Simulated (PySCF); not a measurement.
Compound: CH8GeSSi.
Structure used (PBE0-D3(BJ)/def2-SVP), in Å, numbered top down from 1:
```xyz
12
CH8GeSSi angstrom
S      3.1303   -0.4759   -0.3223
Si     1.2365    0.5275   -0.1106
C     -0.2074   -0.6623   -0.0179
Ge    -1.9670    0.2062   -0.0501
H      3.0679   -1.0888    0.8815
H      1.2376    1.4059    1.0993
H      1.1437    1.3759   -1.3345
H     -0.1343   -1.2582    0.9068
H     -0.1487   -1.3631   -0.8668
H     -2.0969    1.1759    1.1400
H     -2.1314    1.0001   -1.3599
H     -3.0802   -0.8541    0.0411
```

Method used: core-valence-separated Tamm–Dancoff BHandHLYP/aug-pcX-1 (pcseg-1 on H, def2-SVPD on Ge, def2-SVPD on Si, def2-SVPD on S) in PySCF, non-relativistic, gas phase, PBE0-D3(BJ)/def2-SVP geometry. The energies are unshifted.

The lowest roots of each edge with f over 0.003 (five at most, numbered afresh; weaker and dark ones are left out), with transition dipoles (au) in the frame of the coordinates:

```
root  edge  E (eV)       μx       μy       μz
   1     C  285.22   0.0216   0.0083  -0.0095
   2     C  285.57   0.0410  -0.0534   0.0083
   3     C  285.81  -0.0272   0.0077  -0.0273
   4     C  286.00  -0.0100   0.0147   0.0609
   5     C  286.29  -0.0518  -0.0347  -0.0001
```

Q: What are the oscillator strengths?

A: f = (2/3) ΔE |μ|², with ΔE in hartree (27.2114 eV):

| root | ΔE (Eh) | \|μ\|² (au) | f | core hole on |
| --- | --- | --- | --- | --- |
| 1 | 10.4815 | 0.000626 | 0.004 | C3 |
| 2 | 10.4946 | 0.004601 | 0.032 | C3 |
| 3 | 10.5031 | 0.001544 | 0.011 | C3 |
| 4 | 10.5103 | 0.004025 | 0.028 | C3 |
| 5 | 10.5208 | 0.003887 | 0.027 | C3 |

Q: Molecules are fixed in this frame and the field points along (1, 0, −1)/√2. What effective strengths 3 f cos²θ do the roots have (θ between field and μ)?

A: root 1 (C3): 0.010, root 2 (C3): 0.011, root 3 (C3): 0.000, root 4 (C3): 0.053, root 5 (C3): 0.028. Root 4 is the strongest. Averaged over all orientations cos²θ is 1/3, which gives f back.

 Relativistic effects, spin–orbit coupling among them, are left out although an element past zinc is present.

One conformer stands for the species.

Timing: the PySCF run behind this (12 atoms in its input) took 14 s (wall time) on one thread of Arm Neoverse N1, with a peak memory of 0.75 GiB. The host was shared, so the time is rough.
